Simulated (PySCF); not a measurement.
Delta-SCF ions had no search for a lower state. Excitations are Tamm–Dancoff values on a coarser integration grid. The basis has no diffuse functions, so Rydberg states are missing or too high.

Species: TTF `C1=CSC(=C2SC=CS2)S1` (charge 0, multiplicity 1).

Q: Estimate the adiabatic ionisation energy (no zero-point term), T1 excitation (TDA), HOMO–LUMO gap, brightest of the four lowest singlets (TDA) and vertical ionisation energy (Delta-SCF) that PySCF 2.14.0 with CAM-B3LYP-D3(BJ)/def2-SVP // B3LYP-D3(BJ)/def2-SVP returns for this input.

A: 
| Item | Value |
|---|---|
| adiabatic ionisation energy (no zero-point term) | 6.28 eV |
| T1 excitation (TDA) | 2.85 eV |
| HOMO–LUMO gap | 6.45 eV |
| brightest of the four lowest singlets (TDA) | 4.37 eV |
| vertical ionisation energy (Delta-SCF) | 6.48 eV |
